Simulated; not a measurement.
Am4+, configuration [Rn] 5f5. Method: Dirac Kohn-Sham, HCTH/407, spin-unpolarised, spherical densities, finite nucleus; open shells fill j = l - 1/2 first; Fermi nuclear charge, rms radius 5.9048 fm; computed with a radial shooting solver on a logarithmic mesh with Libxc functionals.

Normalised radial functions P(r) = r R(r) (large component), r in bohr:

```
   r/bohr * 5d3/2, o 6s1/2, + 6p3/2 (the largest magnitude, 1.31, reaches the edge; | marks zero, & curves that meet)
 0.001771                             & o
 0.002381                             & o
 0.003227                             &  o
 0.004373                             &  o
 0.005879                             *+ o
 0.007968                             *+o
   0.0108                             *o+
  0.01464                             o*+
  0.01968                           o | *+
  0.02667                         o   |  *+
  0.03614                         o   |  + *
  0.04859                          o  | +     *
  0.06585                            +|o        *
  0.08925                         +   |    o    *
     0.12                        +    |    o*
   0.1626                         *  &|
   0.2204               *     o       |    +
   0.2963                *       o    |     +
   0.4016                           + |*     o
   0.5443                   +         |           o      *
   0.7317                      +      o                          *
   0.9917            o                |      +             *
    1.344        o                    |         *       +
    1.807               o             |  *              +
    2.449                        o    *         +
    3.319                            o*  +
    4.462                             &+
    6.048                             &
```

5d3/2: eigenvalue -162.19 eV, 2 radial nodes at r = 0.146, 0.398 bohr, <r> = 0.803 bohr, 90 % of the charge inside 1.17 bohr. 6s1/2: eigenvalue -92.149 eV, 5 radial nodes at r = 0.0145, 0.0602, 0.155, 0.340, 0.731 bohr, <r> = 1.35 bohr, 90 % of the charge inside 1.91 bohr. 6p3/2: eigenvalue -59.244 eV, 4 radial nodes at r = 0.0598, 0.168, 0.382, 0.856 bohr, <r> = 1.68 bohr, 90 % of the charge inside 2.40 bohr.

Time and hardware: the run behind this took 0.24 s (wall time) on one thread (processor not recorded).
